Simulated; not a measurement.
W(C2H4)(CO)5 (C₇H₄O₅W). Charge 0, multiplicity 1. Geometry r2SCAN-D4/def2-SVP.

```tsv
atom	x (Å)	y (Å)	z (Å)
W1	0.511	-0.168	0.020
C2	-1.919	-0.077	-0.244
C3	-1.514	1.201	0.111
H4	-2.133	-0.321	-1.289
H5	-2.343	-0.753	0.504
H6	-1.615	1.548	1.144
H7	-1.404	1.980	-0.649
C8	2.428	-0.795	0.094
O9	3.524	-1.154	0.136
C10	0.231	-0.636	2.009
O11	0.073	-0.897	3.120
C12	0.702	0.330	-1.973
O13	0.807	0.609	-3.086
C14	1.223	1.699	0.557
O15	1.642	2.728	0.856
C16	0.018	-2.106	-0.509
O17	-0.232	-3.190	-0.802
```

In the def2 sets W takes a core potential; there is no spin–orbit coupling. Single mean-field runs in def2-TZVP are fitted with def2-universal-jkfit.

Estimate the orbital energies around the gap (eV) with PBE-D4/def2-SVP, PBE-D4/def2-TZVP, r2SCANh-D4/def2-TZVP, PBE0-D4/def2-SVP, CAM-B3LYP-D4/def2-TZVP.


```
orbital  PBE-D4/def2-SVP  PBE-D4/def2-TZVP  r2SCANh-D4/def2-TZVP  PBE0-D4/def2-SVP  CAM-B3LYP-D4/def2-TZVP
 HOMO−5            -9.65             -9.82                -10.96            -11.49                  -13.16
 HOMO−4            -9.29             -9.44                -10.40            -10.91                  -12.47
 HOMO−3            -8.09             -8.23                 -8.96             -9.38                  -10.75
 HOMO−2            -6.17             -6.25                 -6.72             -7.04                   -8.01
 HOMO−1            -6.02             -6.11                 -6.59             -6.91                   -7.89
   HOMO            -5.66             -5.75                 -6.24             -6.59                   -7.60
   LUMO            -2.50             -2.64                 -2.22             -1.72                   -0.75
 LUMO+1            -2.49             -2.63                 -2.21             -1.71                   -0.74
 LUMO+2            -2.33             -2.47                 -2.00             -1.48                   -0.48
 LUMO+3            -2.02             -2.15                 -1.65             -1.12                   -0.12
 LUMO+4            -2.02             -2.15                 -1.63             -1.11                   -0.06
 LUMO+5            -1.25             -1.40                 -0.78             -0.23                    0.85
```

Wall times with 17 atoms in the input: r2SCANh-D4/def2-TZVP single point, 3.4 s on one NVIDIA H100 GPU, with 2 threads; CAM-B3LYP-D4/def2-TZVP single point, 3.6 s on one NVIDIA H100 GPU, with 2 threads; PBE-D4/def2-TZVP single point, 5.5 s on one NVIDIA H100 GPU, with 2 threads; PBE-D4/def2-SVP single point, 6.5 s on 2 threads; PBE0-D4/def2-SVP single point, 11 s on 2 threads. They ran on 2 threads of AMD EPYC 7R13, plus one NVIDIA H100 GPU for 3 of the runs. The times give a sense of scale, and aren't a controlled comparison. The hosts and some GPUs were shared with other jobs. The program was a development build.
